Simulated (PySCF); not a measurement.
All of these have the formula C5H12P2. Method used: TDDFT CAM-B3LYP/def2-SVPD, vertical, gas phase, core orbitals frozen in the response (PySCF). Geometries: GFN2-xTB; one conformer of each isolated species. Triplets are in the Tamm–Dancoff approximation.

Question: Rank by computed LUMO energy, lowest first.
A. `CP1CCPCC1`
B. `[H]/P=P/C(C)(C)CC`
C. `C/C=P/CP(C)C`
D. `C(P(P)C=C)CC`
E. `C=CC[P@](=C)(C)P`

Answer: B (-1.34 eV), C (-0.23 eV), E (0.71 eV), D (0.86 eV), A (1.34 eV).

```csv
SMILES,LUMO (eV),HOMO (eV),first f ≥ 0.01 (nm),S1 (eV),gap (eV),S1 mainly
[H]/P=P/C(C)(C)CC,-1.34,-8.14,275,3.15,6.81,H→L (99%)
C/C=P/CP(C)C,-0.23,-7.83,252,4.63,7.60,H-2→L (60%)
C=CC[P@](=C)(C)P,0.71,-6.41,270,4.60,7.12,H→L (86%)
C=CP(P)CCC,0.86,-7.45,231,5.36,8.31,H→L (95%)
CP1CCPCC1,1.34,-7.84,192,6.45,9.17,H→L+1 (41%)
```

H and L stand for HOMO and LUMO.

- `[H]/P=P/C(C)(C)CC`: Löwdin shares by element: HOMO phosphorus 78%, carbon 9% or more; LUMO phosphorus 82%, hydrogen 4% or more.
- `C/C=P/CP(C)C`: Löwdin shares by element: HOMO phosphorus 58%, carbon 18% or more (atoms not listed hold the other 24%); LUMO carbon 43% or more, phosphorus 40% or more (atoms not listed hold the other 17%).
- `C=CC[P@](=C)(C)P`: Löwdin shares by element: HOMO carbon 49% or more, phosphorus 32%, hydrogen 6% or more; LUMO phosphorus 58%, carbon 12% or more, hydrogen 6% or more (atoms not listed hold the other 25%).
- `C=CP(P)CCC`: Löwdin shares by element: HOMO phosphorus 68%, carbon 16% or more (atoms not listed hold the other 16%); LUMO carbon 52% or more, phosphorus 25% (atoms not listed hold the other 23%).
- `CP1CCPCC1`: Löwdin shares by element: HOMO phosphorus 62%, carbon 17% or more (atoms not listed hold the other 20%); LUMO carbon 18% or more, phosphorus 13% or more, hydrogen 10% or more (atoms not listed hold the other 58%).

Run times: 5 timed runs behind this (TDDFT CAM-B3LYP/def2-SVPD; inputs of 19 atoms) needed 41 s to 2.5 min of wall time each (median 56 s), on one thread of various Arm Neoverse and Intel Xeon processors (where recorded). Some hosts were shared, so the times are rough.
